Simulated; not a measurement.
Someone proposes this structure and relaxes it. [B3H5N3]+, multiplicity 1.

```xyz
11

B     -0.4438     1.3315    -0.1293
N     -1.5061     0.5200     0.0839
B     -1.0215    -0.8209     0.2255
N      0.3682    -1.0267     0.0640
B      1.3290    -0.0821    -0.1105
N      0.8790     1.3226    -0.2439
H     -2.4881     0.7066     0.2172
H     -1.8313    -1.7151     0.3771
H      0.6839    -2.0506     0.1794
H      2.4844    -0.2754    -0.2298
H      1.5463     2.0902    -0.4337
```
Charge +1, spin multiplicity 1.

Q: What does the optimisation end at, by r2SCAN/def2-TZVP, unrestricted?

A: After 7 energy evaluations the energy has fallen by 0.280 eV and the intended bonds are there. The end point (C2v): minimum.

Final geometry:
```xyz
11

B     -0.4390     1.2801    -0.1059
N     -1.5290     0.5353     0.1006
B     -1.0448    -0.8691     0.2164
N      0.3619    -1.0554     0.0873
B      1.3673    -0.0714    -0.1387
N      0.8878     1.3346    -0.2552
H     -2.5081     0.7683     0.1782
H     -1.8359    -1.7281     0.4044
H      0.6895    -2.0108     0.1663
H      2.5263    -0.2853    -0.2378
H      1.5240     2.1018    -0.4155
```

No other multiplicity that converged ends lower. At the end point <S²> = 0.00. Bonds are judged by distance (1.2 times the sum of covalent radii, 1.32 for bridging hydrogen, 1.5 where pieces are held stiffly; atoms across a flat four-ring of two O, N, S or halogen bridges, and doubly bridged s-block atoms, are not joined).

The first relaxation and Hessian took roughly 6 core-minutes.
